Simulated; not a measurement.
Reaction (SMILES): [CH3][Ge]([CH3])([F])[F] [difluoro(dimethyl)germane] → [CH3][Ge]([CH3])[F] + F atom (the F-Ge bond at the site shown breaks; other sites are not compared here)
Each molecule is optimised on its own at B3LYP-D3(BJ)/def2-TZVP.

Quantity: bond dissociation energy (electronic energy difference), in kcal/mol. Cores are frozen in the correlated levels unless marked. Open shells are spin-unrestricted. No spin-orbit coupling. The frozen core is the preceding noble-gas configuration, with the filled d and f shells of earlier blocks. Non-relativistic. CBS(X,Y): correlation extrapolated as X^-3; Hartree-Fock from the larger set.

```tsv
level	program	bond dissociation energy (kcal/mol)
r2SCAN/def2-TZVPD	unnamed code	134.5
```

Problem. Predict the CCSD(T)/CBS(cc-pVTZ,cc-pVQZ) result.

Solution. 141.4 kcal/mol
